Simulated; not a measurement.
Reaction (ligand exchange at a Zn–N bond): `C[N](C)[Zn][Cl]` + CH₃OH → `C[O][Zn][Cl]` + `CNC`

Computed with an electronic-structure code on PBE0-D4/def2-TZVP structures; ΔE is electronic, products minus reactants. CCSD(T)/CBS adds triple-zeta CCSD(T) − MP2 to the extrapolated MP2 energy (def2 sets, frozen cores). This one scheme is used for every species. DFT in def2-TZVPP. HSE06 is defined as in plane-wave codes. Scalar relativity is left out up to krypton. Each species was taken in one conformer, which may not be the lowest.

```
             level  ΔE (kcal/mol)  difference from CCSD(T)/CBS
       LDA (SPW92)           -3.1                          2.3
        r2SCAN0-D4           -5.2                          0.2
          HSE06-D4           -4.6                          0.8
              BLYP           -6.6                         -1.2
           r2SCANh           -5.5                         -0.1
RPA@PBE/def2-TZVPP           -4.9                          0.5
  CCSD(T)/def2-SVP           -6.4                         -1.0
     HF/def2-TZVPP           -8.5                         -3.1
    MP2/def2-TZVPP           -4.0                          1.4
CCSD(T)/def2-TZVPP           -4.8                          0.6
       CCSD(T)/CBS           -5.4                            0
```

Largest T1 diagnostic among the species: 0.015.

In def2-TZVPP, CCSD(T) changes the Hartree–Fock value by +3.8 kcal/mol (the triples alone add +0.5 kcal/mol) and MP2 by +4.6 kcal/mol. Leaving LDA and LC-ωPBE aside and taking each functional with its dispersion term where it has one, the values, not all of them listed here, spread over 2.0 kcal/mol, from B97M-V to revPBE-D4. LDA lies +2.1 kcal/mol from PBE without D4.

Wall times of runs on species here (6 to 11 atoms): CCSD(T)/def2-SVP single point (2 runs), 0.55 to 1.4 s each on 2 threads; LC-wPBE/def2-TZVPP single point (2 runs), 1.6 to 1.9 s each on 4 to 8 threads; B97M-V/def2-TZVPP single point (4 runs), 4.3 to 7 s each on 2 to 8 threads; PBE0-D4/def2-TZVP vibrational analysis (4 runs), 29 s to 1.9 min each on 2 to 8 threads. They ran on AMD EPYC 7R43 or Arm Neoverse V2 (where recorded). Some hosts were shared, and the program was a development build.
